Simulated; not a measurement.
The numbers below are computed, except where a source is named.
Kinetic energies: the exact non-interacting value of the Kohn-Sham orbitals and orbital-free approximations, as 100 (|E| - |E exact|)/|E exact|, negative where the magnitude is too small. Species: In+ [Kr] 4d10 5s2; Fr [Rn] 7s1. Code: a radial shooting solver on a logarithmic mesh with Libxc functionals. Model: non-relativistic Kohn-Sham, exchange-only PBE, spin-polarised, spherical densities, point nucleus. Every spin shell is full or empty, so the densities are truly spherical. Functionals are evaluated on that one density, not self-consistently.

functional,In+,Fr
exact (hartree),5739.32,22474.3
Thomas-Fermi,-5.32,-4.48
TF + vW,+36.52,+29.93
TF + vW/9,-0.67,-0.65
TF + vW/5,+3.05,+2.40
LC94,+0.08,+0.04
Perdew 92,-0.66,-0.65
Thakkar,-0.56,-0.79
Pearson,-0.92,-0.80
PG1,+15.20,+12.02
DePristo-Kress,-0.08,-0.18

Of two timed runs behind this, the shorter took 0.31 s of wall time and the longer 0.43 s, on one thread (processor not recorded).
